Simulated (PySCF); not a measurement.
Br2Sn, charge +1, doublet, at a GFN2-xTB geometry (such geometries of metal compounds can be far from the true shape) (a state made from the parent by changing its charge; the spin is typed, not shown lowest) (core potentials on Sn); HF/def2-SVP in PySCF.

A correct input:

Here is a job for PySCF.
```python
from pyscf import gto, scf

mol = gto.M(
    atom='''
Sn   -0.022827   -0.001016    1.021012
Br    1.036393    1.686731   -0.704810
Br   -1.003783   -1.685280   -0.753778
''',
    basis='def2-svp',
    ecp={'Sn': 'def2-svp'},
    charge=1,
    spin=1,
    verbose=4,
)

mf = scf.UHF(mol)
mf.kernel()
mf.analyze()
```

It converges to -5357.32745 Eh.

Edit:
```diff
     spin=1,
+    max_memory=4,
 )
```

Task: What happens when this is run?

Result: max_memory was typed in GB, but PySCF reads MB. The program accepts it and gives the same energy as the correct input, -5357.32745 Eh, so here the slip does no harm.

Edit:
```diff
     atom='''
-Sn   -0.022827   -0.001016    1.021012
-Br    1.036393    1.686731   -0.704810
-Br   -1.003783   -1.685280   -0.753778
+Sn   -0.02282736   -0.00101572    1.02101170
+Sn   -0.02282736   -0.00101572    1.02101170
+Br    1.03639339    1.68673076   -0.70481009
+Br   -1.00378288   -1.68527973   -0.75377805
 ''',
```

Task: What happens when this is run?

Result: The line of atom 1 was pasted twice. The program stops before any SCF cycle: `RuntimeError: Ill geometry`.

Edit:
```diff
     ecp={'Sn': 'def2-svp'},
-    charge=1,
+    charge=2,
     spin=1,
```

Task: What happens when this is run?

Result: The charge was typed as 2. The program stops before any SCF cycle: `RuntimeError: Electron number 90 and spin 1 are not consistent`.

Edit:
```diff
     atom='''
-Sn   -0.022827   -0.001016    1.021012
-Br    1.036393    1.686731   -0.704810
-Br   -1.003783   -1.685280   -0.753778
+Sn   -0.02282736   -0.00101572    1.02101170
+Br    1.03639339    1.68673076   -0.70481009
+Br   -0.31711402   -0.50629492    0.48857478
 ''',
```

Task: What happens when this is run?

Result: Atom 3 was placed far too close to atom 1. The run ends without an error, but with the wrong result: -5334.83057 Eh against -5357.32745 Eh for the correct input (22.50 Eh). Signs: nuclear repulsion 898.07 Eh in place of 473.61 Eh; <S^2> 0.76 in place of 0.85.
